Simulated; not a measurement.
Results of a calculation; reference values are marked as such.
Tl3+, configuration [Kr] 4d10 4f14 5p6 5d10 6d2 (not the ground configuration). Code: a radial shooting solver on a logarithmic mesh with Libxc functionals. Model: scalar-relativistic Kohn-Sham, LDA (Slater exchange, VWN5 correlation), spin-polarised, spherical densities, point nucleus; open shells are filled with parallel spins first (spin-orbit coupling, left out, can overturn this in heavy ions).

Normalised radial functions P(r) = r R(r), r in bohr:

```
   r/bohr * 5p down, o 5d up (the largest magnitude, 1.12, reaches the edge; | marks zero, & curves that meet)
 0.001572                             &
 0.002147                             &
  0.00291                             &
 0.003976                             o*
 0.005388                             o*
 0.007361                             o *
  0.01006                             o  *
  0.01363                             o   *
  0.01862                             |o   *
  0.02544                             |o     *
  0.03448                             | o     *
   0.0471                             |   o *
  0.06434                             | *   o
   0.0872                        *    |       o
   0.1191                  *          |       o
   0.1615                     *       |   o
   0.2206                        o    |   *
   0.3013                 o           |              *
   0.4084                   o         |          *
   0.5579                    *        | o
   0.7622   *                         |                 o
    1.033  *                          |                       o
    1.411             *               |                    o
    1.928                        *    |          o
    2.613                            *|   o
     3.57                             *o
    4.838                             &
    6.609                             &
    9.029                             &
```

5p down: eigenvalue -126.26 eV, 3 radial nodes at r = 0.0704, 0.203, 0.494 bohr, <r> = 0.981 bohr, 90 % of the charge inside 1.41 bohr. 5d up: eigenvalue -61.551 eV, 2 radial nodes at r = 0.186, 0.532 bohr, <r> = 1.24 bohr, 90 % of the charge inside 1.85 bohr.

Cost: the calculation behind this took 0.41 s on one thread of Arm Neoverse N1. The host was shared, so the time is rough.
